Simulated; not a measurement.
`C[CH2][Zn][CH3]` + HCl → `C[CH2][Zn][Cl]` + CH₄  (ligand exchange at a Zn–C bond)

Program: an electronic-structure code. Geometries: PBE0-D4/def2-TZVP. ΔE: electronic, gas phase. CCSD(T)/CBS is the MP2 limit (def2-TZVPP, def2-QZVPP) plus CCSD(T) − MP2 in def2-TZVPP, frozen cores. This one scheme is used for every species. DFT in def2-TZVPP. HSE06 is defined as in plane-wave codes. Scalar relativity is left out up to krypton. One conformer a species, not always the lowest.

Q: Is it downhill or uphill in electronic energy at CCSD(T)/CBS, and by how much? (Best estimate.)

A: Computed: Downhill: ΔE = -172.7 kJ/mol.

Q: What do these levels give: BHLYP-D4, ωB97X-V, revPBE, HSE06, BHLYP, CAM-B3LYP, RPA@PBE/def2-TZVPP, MP2/def2-SVP, MP2/def2-TZVPP, SCS-MP2/def2-TZVPP, CCSD(T)/def2-TZVPP, CCSD/CBS(def2)? (Best estimate.)

A: Computed: BHLYP-D4 -184.8, ωB97X-V -173.1, revPBE -165.3, HSE06 -171.8, BHLYP -185.1, CAM-B3LYP -173.8, RPA@PBE/def2-TZVPP -157.7, MP2/def2-SVP -164.9, MP2/def2-TZVPP -165.6, SCS-MP2/def2-TZVPP -169.4, CCSD(T)/def2-TZVPP -166.1, CCSD/CBS(def2) -176.6 kJ/mol.

Largest T1 diagnostic among the species: 0.013.

From BLYP to BHLYP (50 % exact exchange), in def2-TZVPP and without D4, ΔE moves by −16.3 kJ/mol. At CCSD(T), def2-SVP lies +8.6 kJ/mol from the extrapolated value and def2-TZVPP +6.6 kJ/mol.

Wall-clock times of runs on species here (2 to 12 atoms): CCSD(T)/def2-SVP single point (2 runs), 0.1 to 0.2 s each on 2 threads; PBE0-D4/def2-TZVP vibrational analysis (4 runs), 1.5 s to 1.7 min each on 2 to 4 threads, plus one NVIDIA H100 GPU for one of the runs. They ran on AMD EPYC 7R13 or Arm Neoverse V2 (where recorded). Some hosts and some GPUs were shared, so the times are rough. The program was a development build.
